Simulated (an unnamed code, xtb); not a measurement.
One start relaxed at several levels (xtb for GFN2-xTB, else the unnamed code in def2-TZVPD; the unnamed code runs restricted): [BO(CH3)2]−, start shape: pyramidal, angles summing to 284°.

```xyz
10

B      0.2519     0.9962     0.2580
O     -0.0456     1.3911    -1.0806
C     -1.1667     0.0955     0.4497
H     -1.7127     0.0714    -0.4934
H     -0.9143    -0.9218     0.7489
H     -1.7889     0.5555     1.2174
C      1.1923    -0.3325    -0.2009
H      1.1539    -0.4487    -1.2841
H      2.2246    -0.1727     0.1104
H      0.8054    -1.2338     0.2746
```
Charge -1, spin multiplicity 1.

Bonds are judged by distance (1.2 times the sum of covalent radii, 1.32 for bridging hydrogen, 1.5 where pieces are held stiffly; atoms across a flat four-ring of two O, N, S or halogen bridges, and doubly bridged s-block atoms, are not joined).

| level | first stationary point | lowering from it (kcal/mol) | final structure | point group | B–C bonds (Å) | B–O bonds (Å) | C–H bonds (Å) | lowest mode (cm⁻¹) | rough cost (core-s, shared machine) |
|---|---|---|---|---|---|---|---|---|---|
| GFN2-xTB | minimum | 0.0 | same bonds, trigonal planar | C2v | 1.672 | 1.267 | 1.092 to 1.093 | 49 | - |
| PBE0-D3(BJ) | minimum | 0.0 | same bonds, trigonal planar | C2v | (withheld) | (withheld) | (withheld) | 40 | 300 |

Q: Estimate the withheld PBE0-D3(BJ) entries.

A: 
- PBE0-D3(BJ), B–C bonds (Å): 1.640
- PBE0-D3(BJ), B–O bonds (Å): 1.290
- PBE0-D3(BJ), C–H bonds (Å): 1.095 to 1.101
